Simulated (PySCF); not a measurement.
# Sm(NCS)2 at several levels of theory

Computed with PySCF 2.14.0 (density fitting, no spin-orbit coupling) at the geometry relaxed with PBE0:

```xyz
7
Sm(NCS)2 (singlet in the valence; each metal's 4f electrons, 6 of them, lie in its core potential, out of spins and levels)
Sm    0.0000    0.0000   -0.6935
N     2.1630    0.0000    0.2549
C     3.2548    0.0000    0.7501
S     4.7102    0.0000    1.3967
N    -2.1630    0.0000    0.2549
C    -3.2548    0.0000    0.7501
S    -4.7102    0.0000    1.3967
```

```
level                                                              basis    state  HOMO (eV)  gap (eV)  charge on Sm1 (e)  population of f-type functions on Sm1 (polarisation alone where 4f lies in the core)  dipole about the centre of mass (D)  largest force component (eV/Å)
 PBE0      Sm lcecp-0-SVP with ECP52, N def2-SVP, C def2-SVP, S def2-SVP  singlet          –         –               1.14                                                                                  0.03                                 7.89                            0.00
 BP86                                                           the same  singlet          –         –               1.02                                                                                  0.03                                 7.46                            1.43
 PBE0  Sm lcecp-0-TZVP with ECP52, N def2-TZVP, C def2-TZVP, S def2-TZVP  singlet          –         –               1.42                                                                                  0.03                                 8.03                            0.74
```

In the lcecp rows the 4f levels are missing from HOMO and gap, and the state counts the valence alone.

Charges are Mulliken's, which hang on the basis. The relaxation used the grid (50, 194), these runs (75, 302) or, all-electron (x2c bases, spin-free X2C Hamiltonian), (99, 590).

Problem. What does BLYP with Sm lcecp-0-SVP with ECP52, N def2-SVP, C def2-SVP, S def2-SVP give here?

Solution. state singlet, charge on Sm1 (e) 0.96, population of f-type functions on Sm1 (polarisation alone where 4f lies in the core) 0.02, dipole about the centre of mass (D) 7.31, largest force component (eV/Å) 1.36. Time: 8.1 s on 2 threads of Arm Neoverse V1, on a shared host, from an already converged density.

An lcecp potential fixes the number of 4f electrons, so in runs with it no electron can move into or out of that shell.
